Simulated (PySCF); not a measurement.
Si(Me)(OH)2(SH) (CH6O2SSi), SMILES C[Si](S)(O)O. Atoms are numbered in the order given.

```xyz
11

C      1.8553     0.7006    -0.1339
Si     0.0810     0.1919    -0.3066
O     -0.0115    -0.6653    -1.7158
O     -0.9929     1.4522    -0.4258
S     -0.5841    -0.9288     1.4125
H      2.1508     1.3165    -0.9973
H      2.0162     1.2825     0.7855
H      2.5141    -0.1807    -0.1052
H     -0.8853    -0.9926    -1.9510
H     -1.2321     1.9041     0.3881
H      0.5506    -1.6548     1.5088
```

Geometry optimised at PBE0-D3(BJ)/def2-SVP. Other conformers were not sampled.

The numbers are results of PySCF with CAM-B3LYP/def2-TZVP, not measurements.

ESP charges are fitted to the potential on shells at 1.4 to 2.0 van der Waals radii. Atomic charges (e):

| atom | ESP fit | IAO | meta-Löwdin | Mulliken |
|---|---|---|---|---|
| C1 | -0.83 | -0.77 | -0.63 | -0.47 |
| Si2 | 0.85 | 1.42 | 1.29 | 0.65 |
| O3 | -0.66 | -0.80 | -0.75 | -0.52 |
| O4 | -0.65 | -0.81 | -0.76 | -0.52 |
| S5 | -0.42 | -0.37 | -0.36 | -0.33 |
| H6 | 0.26 | 0.17 | 0.14 | 0.14 |
| H7 | 0.18 | 0.16 | 0.13 | 0.13 |
| H8 | 0.22 | 0.16 | 0.13 | 0.13 |
| H9 | 0.42 | 0.37 | 0.35 | 0.32 |
| H10 | 0.43 | 0.37 | 0.36 | 0.32 |
| H11 | 0.20 | 0.10 | 0.10 | 0.15 |

Computed Mayer and Wiberg (Löwdin basis) orders of the bonds:
```
bond    Mayer  Wiberg
------  -----  ------
C1–Si2   0.98    1.20
Si2–O3   1.22    1.66
Si2–O4   1.18    1.64
Si2–S5   1.13    1.54
C1–H6    0.95    0.89
C1–H7    0.95    0.90
C1–H8    0.94    0.90
O3–H9    0.88    1.01
O4–H10   0.88    1.02
S5–H11   0.95    1.01
```
